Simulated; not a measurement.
Input:

Input:
```yaml
crystal:
  periodic: [false, false, false]
  atoms:
    - {symbol: Cl, position_ang: [-0.00000000, -0.00000000, -1.71953890]}
    - {symbol: Br, position_ang: [0.00000000, 0.00000000, 0.83520461]}
basis:
  gaussian:
    orbitals: STO-3G
magnetization: {spin_polarized: true, initial_magnetization: 2}
correlation: {method: ccsd_t, electrons: outside_noble_gas}
```

Problem. What final total energy does it print?

Solution. -2999.17932 Eh (CCSD(T)/STO-3G). The basis has 27 functions.
